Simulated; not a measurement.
Basis sets compared for AlH2(CF3) (CH₂AlF₃). Charge 0, multiplicity 1. Geometry PBE-D4/def2-SVP. The program on 4 threads of Intel Xeon Platinum 8259CL on a shared host; times are rough, and most runs start from earlier orbitals.

```xyz
7

Al    0.5424    0.9499    0.4153
H     1.8123    0.7155    1.3489
H     0.0289    2.3755   -0.0780
C    -0.4322   -0.6935   -0.2657
F    -0.4210   -1.7503    0.5952
F     0.2044   -1.1168   -1.4113
F    -1.7348   -0.4803   -0.6045
```

Binding counts from free atoms (Al doublet, H doublet, C triplet, F doublet) in the same basis, without a counterpoise term.

```json
{"level": "PBE-D4/def2-SVP", "functions": "84", "energy (Eh)": "-580.4414", "HOMO (eV)": "-7.05", "LUMO (eV)": "-2.88", "binding per atom (eV)": "3.62", "wall time": "0.6 s"}
{"level": "PBE0-D4/def2-SVP", "functions": "84", "energy (Eh)": "-580.4633", "HOMO (eV)": "-8.68", "LUMO (eV)": "-2.17", "binding per atom (eV)": "3.46", "wall time": "0.8 s"}
```

(1) Estimate the rows for PBE-D4/def2-TZVP, PBE0-D4/def2-TZVP.

Answers

(1) 
```
            level  functions  energy (Eh)  HOMO (eV)  LUMO (eV)  binding per atom (eV)  wall time
 PBE-D4/def2-TZVP        173    -580.9406      -7.29      -2.96                   3.54      1.4 s
PBE0-D4/def2-TZVP        173    -580.9595      -8.81      -2.21                   3.40      2.4 s
```
